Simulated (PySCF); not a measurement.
# Ionisation energy of Th⁸⁶⁺ by level of theory

Th⁸⁶⁺ [He] 2s2 → Th⁸⁷⁺ [He] 2s1 [2s1/2^1, M_J = 1/2], as a difference of total energies. Computed with PySCF 2.14 in an uncontracted even-tempered set (16 s from 86 bohr⁻², ratio 2.4; 13 p from 110 bohr⁻², ratio 2.4; 5 d from 350 bohr⁻², ratio 2.6; 4 f from 520 bohr⁻², ratio 2.6), with the two-component X2C-1e Hamiltonian. Correlated levels: nothing frozen; the 22 highest virtual spinors dropped. "Screened" scales the spin-orbit matrix elements by Boettger's factors to mimic the two-electron term; Breit and QED terms are absent.

```
                    method  ionisation energy (eV)
          GMP2 (spin-free)                 30736.7
 GHF (screened spin-orbit)                 30732.8
GMP2 (screened spin-orbit)                 30739.6
```

How much does correlation contribute at GMP2 (screened spin-orbit)?

30739.6 − (30732.8) = 6.8 eV, measured against GHF (screened spin-orbit).

For this ion Breit and QED terms and the two-electron picture change, all absent here, outweigh the correlation shift from GHF to GMP2.

For comparison: 30680 ± 240 eV (theoretical estimate listed by NIST; NIST Atomic Spectra Database, ionization energies).
